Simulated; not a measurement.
Species: the plutonium ion Pu49+. Configuration: [Ar] 3d10 4s2 4p5 4d9 5p1 (not the ground configuration). Method: Dirac Kohn-Sham, LDA (Slater exchange, Perdew-Wang correlation), spin-unpolarised, spherical densities, finite nucleus; open shells are shared between the two j in proportion to 2j + 1; Fermi nuclear charge, rms radius 5.8948 fm; computed with a radial shooting solver on a logarithmic mesh with Libxc functionals.

Unscreened Slater integrals over Kohn-Sham orbitals (hartree). Large and small components are both included. Empty in this configuration: 4f5/2.

integral,value
"F0(5p3/2,5p3/2)",1.6414
"F2(5p3/2,5p3/2)",0.86258
"F0(5p3/2,5p1/2)",1.6971
"G2(5p3/2,5p1/2)",0.83968
"F0(5p3/2,4d5/2)",1.9722
"F2(5p3/2,4d5/2)",0.71374
"G1(5p3/2,4d5/2)",0.19847
"G3(5p3/2,4d5/2)",0.20480
"F0(5p3/2,4d3/2)",1.9836
"F2(5p3/2,4d3/2)",0.70290
"G1(5p3/2,4d3/2)",0.19735
"G3(5p3/2,4d3/2)",0.20105
"F0(5p3/2,4f5/2)",2.0093
"F2(5p3/2,4f5/2)",0.67276
"G2(5p3/2,4f5/2)",0.17932
"G4(5p3/2,4f5/2)",0.17788
"F0(5p1/2,5p1/2)",1.7633
"F0(5p1/2,4d5/2)",2.0833
"G3(5p1/2,4d5/2)",0.24196
"F0(5p1/2,4d3/2)",2.0963
"G1(5p1/2,4d3/2)",0.22846
"F0(5p1/2,4f5/2)",2.1253
"G2(5p1/2,4f5/2)",0.21694
"F0(4d5/2,4d5/2)",2.9061
"F2(4d5/2,4d5/2)",1.4732
"F4(4d5/2,4d5/2)",1.0033
"F0(4d5/2,4d3/2)",2.9426
"F2(4d5/2,4d3/2)",1.4870
"G2(4d5/2,4d3/2)",1.4732
"G4(4d5/2,4d3/2)",1.0039
"F0(4d5/2,4f5/2)",3.0229
"F2(4d5/2,4f5/2)",1.4885
"F4(4d5/2,4f5/2)",0.96067
"G1(4d5/2,4f5/2)",1.4346
"G3(4d5/2,4f5/2)",1.0127
"G5(4d5/2,4f5/2)",0.75116
"F0(4d3/2,4d3/2)",2.9813
"F2(4d3/2,4d3/2)",1.5045
"F0(4d3/2,4f5/2)",3.0664
"F2(4d3/2,4f5/2)",1.5202
"G1(4d3/2,4f5/2)",1.5178
"G3(4d3/2,4f5/2)",1.0618
"F0(4f5/2,4f5/2)",3.2325
"F2(4f5/2,4f5/2)",1.7427
"F4(4f5/2,4f5/2)",1.1457

Time and hardware: the run behind this took 0.15 s of wall time on one thread (processor not recorded).
